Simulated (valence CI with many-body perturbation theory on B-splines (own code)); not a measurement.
# Ds97+ in three bases

Computed by relativistic CI+MBPT: three valence electrons over a frozen Dirac-Fock core [Ne], radial functions for each j: 9 s, 9 p, 8 d, 6 f, 3 g, 1 h, with the one-electron correlation potential Σ1, the two-electron term Σ2, the three-electron term Σ3, Breit, model QED; selected CI, second order for the rest, scaled by the run's own slope (own B-spline code, finite nucleus).

No measured spectrum was set against this ion. As an estimate, large intervals hold to a few tenths of a per cent, small ones and those within an open d or f shell to about a per cent.

The reference run has the lowest level (3s^2 3p1/2) J=1/2 and an ionisation energy of 18633.6 eV. Its largest variational space holds 8383 state functions.

Levels are named by their leading jj configuration (3d3/2^4 stands for four electrons in 3d with j = 3/2), which in mixed levels can hold well under half, so a name can repeat and another be missing. Letters in brackets count levels of one name in rising energy.

Changed runs:
A. basis 6 s, 6 p, 5 d, 3 f, 1 g
B. basis 5 s, 5 p, 4 d, 2 f

Excitation energies of the reference run in cm⁻¹, and shifts in cm⁻¹:

| Level | Reference | A | B |
| --- | --- | --- | --- |
| (3s 3p1/2^2) J=1/2 | 2602650 | -100 | -226 |
| (3s^2 3p3/2) J=3/2 | 22029600 | +14 | -117 |
| (3s 3p1/2 3p3/2) J=3/2 [a] | 24172300 | -198 | -815 |
| (3s 3p1/2 3p3/2) J=5/2 | 24427100 | +110 | -114 |
| (3s 3p1/2 3p3/2) J=3/2 [b] | 24612000 | +45 | -184 |
| (3s 3p1/2 3p3/2) J=1/2 | 24835500 | +64 | -28 |
| (3s^2 3d3/2) J=3/2 | 25274800 | +340 | +911 |
| (3s 3p1/2 3d3/2) J=3/2 [a] | 26954400 | -114 | -639 |
| (3s 3p1/2 3d3/2) J=5/2 | 27233200 | +230 | +159 |
| (3p1/2^2 3p3/2) J=3/2 | 27269800 | -61 | -329 |
| (3s 3p1/2 3d3/2) J=1/2 | 27648100 | +310 | +483 |
| (3s 3p1/2 3d3/2) J=3/2 [b] | 27857200 | +279 | +772 |
| Ionisation energy (eV) | 18633.6 | -0.017 | -0.09 |

Timing: 3 timed runs behind this needed 9.6 to 17 s of wall time each, on one thread of Arm Neoverse V1. The hosts were shared with other jobs.
